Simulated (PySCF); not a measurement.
Constitutional and geometric isomers with formula C2H3B. All species are isolated molecules in the gas phase. Strings in code marks are SMILES.

The LUMO from two functionals at the same geometries (PBE0-D3(BJ)/def2-TZVP), both in PySCF: PBE-D3(BJ)/def2-TZVP and PBE0-D3(BJ)/def2-TZVP. 

| species | PBE-D3(BJ)/def2-TZVP (eV) |
|---|---|
| `B1C=C1` | -1.42 |
| `C=C=B` | -3.58 |
| `C#CB` | -3.37 |

### Question
What does PBE0-D3(BJ)/def2-TZVP give for each?

### Answer

- `B1C=C1`: -0.26
- `C=C=B`: -2.62
- `C#CB`: -2.39
Over these rows, drawn at random from the members with no instability flagged (it was tested for open shells, ions and some series alone), PBE minus PBE0-D3(BJ): mean -1.03 eV, from -1.15 eV to -0.97 eV.
